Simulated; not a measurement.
Reactions of `[NH2][Ta]([NH2])(=[O])[Cl]`.

Computed with an electronic-structure code on PBE0-D4/def2-TZVP structures; ΔE is electronic, products minus reactants. CCSD(T)/CBS is the MP2 limit (def2-TZVPP, def2-QZVPP) plus CCSD(T) − MP2 in def2-TZVPP, frozen cores. This one scheme is used for every species. Functionals use def2-TZVPP. def2 core potentials past Kr. For Ta, Ti outer-core shells are correlated without core-valence functions, which leaves a few kJ/mol of doubt a bond. Scalar relativity is left out up to krypton. One conformer a species, not always the lowest.

| reaction | ωB97M-V (kJ/mol) | PBE0-D4 (kJ/mol) | B2PLYP (kJ/mol) | ωB97X-V (kJ/mol) |
| --- | --- | --- | --- | --- |
| `[NH2][Ta]([NH2])(=[O])[Cl]` + H–F → `[NH2][Ta]([NH2])(=[O])[F]` + HCl | -10 | -2 | -7 | -13 |
| `[NH2][Ta]([NH2])(=[O])[Cl]` + `C[O][Ti]12345678([F])([C@@H]9[C@H]1[C@H]2[C@@]3(C)[C@@H]94)[C@@H]1[C@H]5[C@H]6[C@@]7(C)[C@@H]18` → `[NH2][Ta]([NH2])(=[O])[F]` + `C[O][Ti]12345678([Cl])([C@@H]9[C@H]1[C@H]2[C@@]3(C)[C@@H]94)[C@@H]1[C@H]5[C@H]6[C@@]7(C)[C@@H]18` | -8 | -8 | -10 | -6 |
| `[NH2][Ta]([NH2])(=[O])[Cl]` + `CB(Cl)CF` → `[CH3][Ta]([NH2])(=[O])[Cl]` + `NB(Cl)CF` | -7 | -7 | -7 | -4 |
| `[NH2][Ta]([NH2])(=[O])[Cl]` + NH₃ → `[NH2][Ta]([NH2])([NH2])=[O]` + HCl | 92 | 95 | 96 | 92 |
| `[NH2][Ta]([NH2])(=[O])[Cl]` + CH₄ → `[CH3][Ta]([NH2])(=[O])[Cl]` + NH₃ | 107 | 106 | 111 | 109 |
| `[NH2][Ta]([NH2])(=[O])[Cl]` + H₂O → `[NH2][Ta]([NH2])(=[O])[OH]` + HCl | 33 | 40 | 36 | 31 |
| `[NH2][Ta]([NH2])(=[O])[Cl]` → `[NH]=[Ta]([NH2])([OH])[Cl]` | 52 | 54 | 59 | 56 |

Q: Give the CCSD(T)/CBS values in the same order. (Best estimate.)

A: the program gave: 2, -15, -7, 92, 105, 39, 50 kJ/mol.

Largest T1 diagnostic: 0.020, for `[NH2][Ta]([NH2])(=[O])[F]`.

Wall-clock times of runs on species here (2 to 33 atoms): CCSD(T)/def2-QZVPP single point (5 runs), 0.75 to 10 s each on 2 threads; CCSD(T)/def2-TZVPP single point (15 runs), 0.25 s to 24 min each on 2 to 11 threads, plus one NVIDIA H100 GPU for 2 of the runs. They ran on various AMD EPYC, Arm Neoverse and Intel Xeon processors (where recorded). Some hosts were shared with other jobs. The program was a development build.
